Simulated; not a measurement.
Reactions of `C=CCCCCCCCCCC`.

Isolated molecules relaxed with PBE0-D4/def2-TZVP; ΔE leaves out vibrations. CCSD(T)/CBS adds triple-zeta CCSD(T) − MP2 to the extrapolated MP2 energy (def2 sets, frozen cores). This one scheme is used for every species. DFT in def2-TZVPP. Each species was taken in one conformer, which may not be the lowest.

```tsv
reaction	CCSD(T)/CBS(def2) (kcal/mol)
`C=CCCCCCCCCCC` + H₂S → `CCCCCS` + `C=CCCCCC`	1.2
`C=CCCCCCCCCCC` + H₂ → `C=CCCCCCCCC` + `CC`	-12.0
`C=CCCCCCCCCCC` + H₂O → `CCCCCCCCCCO` + `C=C`	13.9
`C=CCCCCCCCCCC` + H₂ → `C=CCCC` + `CCCCCCC`	-15.4
`C=CCCCCCCCCCC` + `CCC` → `C=CCCCCCCCC` + `CCCCC`	2.4
`C=CCCCCCCCCCC` + H₂S → `CCCCCCCS` + `C=CCCC`	1.3
`C=CCCCCCCCCCC` + `CC` → `C=CCCCCCCCC` + `CCCC`	?
`C=CCCCCCCCCCC` + H₂ → `C=CCCCCCC` + `CCCC`	-15.1
`C=CCCCCCCCCCC` + NH₃ → `CCCCN` + `C=CCCCCCC`	?
`C=CCCCCCCCCCC` + CH₄ → `C=CCCCCCCCC` + `CCC`	?
```

**Question.** Fill in the missing values. (Best estimate.)

**Answer.** The program gave: `C=CCCCCCCCCCC` + `CC` → `C=CCCCCCCCC` + `CCCC`: +1.8 kcal/mol; `C=CCCCCCCCCCC` + NH₃ → `CCCCN` + `C=CCCCCCC`: +8.3 kcal/mol; `C=CCCCCCCCCCC` + CH₄ → `C=CCCCCCCCC` + `CCC`: +4.1 kcal/mol.

Largest T1 diagnostic: 0.011, for `C=C`.

Wall times of runs on species here: CCSD(T)/def2-TZVPP single point (20 runs), 0.1 s to 5.3 min each. They ran on 2 to 11 threads of AMD EPYC 7R13 or Intel Xeon 6975P-C (where recorded), plus one NVIDIA H100 GPU for 11 of the runs. Some shared hosts and GPUs; development build.
